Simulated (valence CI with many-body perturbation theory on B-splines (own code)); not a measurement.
# Rg XCIX: electric-dipole lines

Computed by relativistic CI+MBPT: three valence electrons over a frozen Dirac-Fock core [Ne], radial functions for each j: 11 s, 11 p, 10 d, 8 f, 5 g, 2 h, with the one-electron correlation potential Σ1 (screened to all orders), the two-electron term Σ2, the three-electron term Σ3, Breit, model QED; selected single and double excitations, second order for the rest, scaled by the run's own slope (own B-spline code, finite nucleus).

No measured spectrum was set against this ion. As an estimate, large intervals hold to a few tenths of a per cent, small ones and those within an open d or f shell to about a per cent. The start configuration was taken from a lighter ion of the sequence.

Lines 201 to 250 of 570 in falling wavelength, among levels below 11311 eV, chosen from the strongest by gf and those to the six lowest levels. Wavelengths and rates use the calculated energies. Electric multipoles are in the length gauge, E1 and E2 with the static RPA response of the core. Weak lines are less certain than strong ones. Lines between different terms over intervals too small for the method are left out, as are lines whose strength nearly cancels. The highest levels of a list are the least certain.

Levels are named by their leading jj configuration (3d3/2^4 stands for four electrons in 3d with j = 3/2), which in mixed levels can hold well under half, so a name can repeat and another be missing. Letters in brackets count levels of one name in rising energy.

| λ vac (Å) | Upper | Lower | A (s⁻¹) | S (a.u.) |
| --- | --- | --- | --- | --- |
| 3.909 | (3p3/2 3d5/2^2) J=5/2 [a] | (3s 3d5/2^2) J=5/2 | 4.85e+13 | 8.58e-03 |
| 3.908 | (3p3/2 3d3/2 3d5/2) J=5/2 [c] | (3s 3d3/2 3d5/2) J=3/2 [b] | 3.61e+13 | 6.39e-03 |
| 3.907 | (3p1/2 3p3/2 3d5/2) J=5/2 [a] | (3s 3p1/2 3d5/2) J=5/2 [b] | 2.92e+13 | 5.16e-03 |
| 3.906 | (3p3/2 3d5/2^2) J=7/2 [a] | (3s 3d5/2^2) J=5/2 | 9.15e+13 | 2.15e-02 |
| 3.904 | (3p1/2 3p3/2 3d5/2) J=9/2 | (3s 3p1/2 3d5/2) J=7/2 | 3.43e+13 | 1.01e-02 |
| 3.903 | (3p3/2^2 3d3/2) J=5/2 | (3s 3p3/2 3d3/2) J=3/2 [b] | 1.41e+14 | 2.49e-02 |
| 3.902 | (3p3/2 3d5/2^2) J=11/2 | (3s 3d5/2^2) J=9/2 | 1.21e+14 | 4.27e-02 |
| 3.902 | (3p1/2 3d3/2^2) J=5/2 | (3p1/2^2 3d3/2) J=3/2 | 3.14e+13 | 5.52e-03 |
| 3.901 | (3p1/2 3p3/2 3d3/2) J=5/2 [a] | (3s 3p1/2 3d3/2) J=5/2 | 1.66e+13 | 2.92e-03 |
| 3.900 | (3p3/2 3d3/2 3d5/2) J=7/2 [b] | (3s 3d3/2 3d5/2) J=9/2 | 2.19e+13 | 5.14e-03 |
| 3.898 | (3p3/2 3d3/2 3d5/2) J=3/2 [b] | (3s 3d3/2 3d5/2) J=3/2 [b] | 3.56e+13 | 4.16e-03 |
| 3.898 | (3p3/2^2 3d3/2) J=3/2 [b] | (3s 3p3/2 3d3/2) J=1/2 [b] | 1.44e+14 | 1.69e-02 |
| 3.898 | (3d3/2^2 3d5/2) J=5/2 [a] | (3p1/2 3d3/2 3d5/2) J=3/2 [b] | 1.25e+13 | 2.19e-03 |
| 3.897 | (3p3/2 3d5/2^2) J=1/2 | (3s 3d5/2^2) J=3/2 | 1.27e+14 | 7.42e-03 |
| 3.897 | (3p3/2 3d5/2^2) J=3/2 [a] | (3s 3d5/2^2) J=1/2 | 6.47e+13 | 7.56e-03 |
| 3.896 | (3p3/2 3d3/2 3d5/2) J=3/2 [c] | (3s 3d3/2 3d5/2) J=1/2 | 7.34e+13 | 8.57e-03 |
| 3.894 | (3p3/2 3d3/2 3d5/2) J=7/2 [a] | (3s 3d3/2 3d5/2) J=5/2 [a] | 6.66e+13 | 1.55e-02 |
| 3.894 | (3p3/2^2 3d5/2) J=5/2 [a] | (3s 3p3/2 3d5/2) J=3/2 [b] | 1.05e+14 | 1.83e-02 |
| 3.894 | (3p3/2 3d3/2^2) J=3/2 [b] | (3s 3d3/2^2) J=1/2 | 1.68e+14 | 1.95e-02 |
| 3.892 | (3p3/2 3d3/2 3d5/2) J=7/2 [c] | (3s 3d3/2 3d5/2) J=5/2 [b] | 4.67e+13 | 1.09e-02 |
| 3.890 | (3p3/2 3d3/2 3d5/2) J=5/2 [c] | (3s 3d3/2 3d5/2) J=5/2 [b] | 3.31e+13 | 5.77e-03 |
| 3.886 | (3p1/2 3p3/2^2) J=3/2 | (3s 3p1/2 3p3/2) J=3/2 [b] | 1.25e+13 | 1.45e-03 |
| 3.886 | (3p3/2 3d3/2^2) J=5/2 | (3p1/2 3p3/2 3d3/2) J=3/2 [b] | 1.42e+14 | 2.46e-02 |
| 3.885 | (3d3/2^2 3d5/2) J=3/2 | (3p1/2 3d3/2 3d5/2) J=3/2 [b] | 6.54e+13 | 7.57e-03 |
| 3.885 | (3s 3p3/2 3d3/2) J=3/2 [b] | (3s^2 3d3/2) J=3/2 | 4.87e+13 | 5.64e-03 |
| 3.884 | (3p3/2 3d3/2^2) J=1/2 | (3p1/2 3p3/2 3d3/2) J=3/2 [b] | 7.57e+13 | 4.38e-03 |
| 3.883 | (3p3/2 3d3/2 3d5/2) J=9/2 [b] | (3s 3d3/2 3d5/2) J=7/2 [b] | 1.23e+14 | 3.54e-02 |
| 3.882 | (3p3/2 3d3/2 3d5/2) J=5/2 [a] | (3s 3d3/2 3d5/2) J=3/2 [a] | 4.52e+13 | 7.83e-03 |
| 3.882 | (3p3/2^2 3d5/2) J=3/2 | (3s 3p3/2 3d5/2) J=5/2 [b] | 8.14e+13 | 9.40e-03 |
| 3.881 | (3p3/2 3d3/2 3d5/2) J=5/2 [b] | (3s 3d3/2 3d5/2) J=7/2 [a] | 1.13e+13 | 1.96e-03 |
| 3.881 | (3p1/2 3p3/2 3d5/2) J=5/2 [b] | (3s 3p1/2 3d5/2) J=3/2 | 2.56e+13 | 4.43e-03 |
| 3.881 | (3s 3p3/2 3d3/2) J=5/2 [a] | (3s 3p1/2 3p3/2) J=5/2 | 4.10e+12 | 7.09e-04 |
| 3.880 | (3p1/2 3p3/2 3d3/2) J=3/2 [a] | (3s 3p1/2 3d3/2) J=5/2 | 3.17e+13 | 3.66e-03 |
| 3.880 | (3p3/2 3d3/2 3d5/2) J=5/2 [b] | (3s 3d3/2 3d5/2) J=3/2 [a] | 5.39e+13 | 9.32e-03 |
| 3.880 | (3p3/2 3d3/2 3d5/2) J=1/2 [a] | (3s 3d3/2 3d5/2) J=3/2 [a] | 6.62e+13 | 3.81e-03 |
| 3.879 | (3p3/2 3d3/2 3d5/2) J=3/2 [c] | (3s 3d3/2 3d5/2) J=3/2 [b] | 7.01e+13 | 8.08e-03 |
| 3.878 | (3p3/2^2 3d3/2) J=3/2 [b] | (3s 3p3/2 3d3/2) J=5/2 [c] | 1.04e+14 | 1.20e-02 |
| 3.878 | (3p3/2 3d3/2 3d5/2) J=3/2 [a] | (3p1/2 3p3/2 3d5/2) J=3/2 [b] | 2.78e+13 | 3.20e-03 |
| 3.878 | (3p3/2^2 3d5/2) J=3/2 | (3s 3p3/2 3d5/2) J=3/2 [b] | 7.68e+13 | 8.85e-03 |
| 3.878 | (3p3/2 3d3/2 3d5/2) J=1/2 [b] | (3s 3d3/2 3d5/2) J=1/2 | 1.55e+14 | 8.90e-03 |
| 3.878 | (3p3/2^2 3d5/2) J=7/2 | (3s 3p3/2 3d5/2) J=7/2 [a] | 6.80e+13 | 1.57e-02 |
| 3.877 | (3p3/2^2 3d5/2) J=9/2 | (3s 3p3/2 3d5/2) J=7/2 [a] | 1.31e+13 | 3.77e-03 |
| 3.877 | (3p1/2 3p3/2 3d5/2) J=5/2 [b] | (3s 3p1/2 3d5/2) J=5/2 [b] | 1.45e+13 | 2.49e-03 |
| 3.876 | (3p1/2 3p3/2 3d5/2) J=7/2 [a] | (3s 3p1/2 3d5/2) J=5/2 [a] | 7.42e+13 | 1.71e-02 |
| 3.876 | (3p3/2^3) J=3/2 | (3s 3p3/2^2) J=3/2 | 2.57e+14 | 2.95e-02 |
| 3.876 | (3s 3p1/2 3p3/2) J=3/2 [b] | (3s^2 3p1/2) J=1/2 | 2.04e+13 | 2.34e-03 |
| 3.876 | (3p3/2 3d3/2 3d5/2) J=7/2 [c] | (3s 3d3/2 3d5/2) J=9/2 | 1.23e+13 | 2.84e-03 |
| 3.875 | (3d3/2^2 3d5/2) J=5/2 [a] | (3p1/2 3d3/2 3d5/2) J=5/2 [b] | 8.30e+13 | 1.43e-02 |
| 3.874 | (3p3/2 3d3/2 3d5/2) J=9/2 [a] | (3p1/2 3p3/2 3d5/2) J=7/2 [b] | 7.58e+13 | 2.18e-02 |
| 3.874 | (3p3/2^2 3d5/2) J=5/2 [b] | (3s 3p3/2 3d5/2) J=5/2 [b] | 1.66e+14 | 2.86e-02 |

Timing: the run behind this needed 76 s on one thread of Arm Neoverse V1. The host was shared with other jobs, which can slow a run.
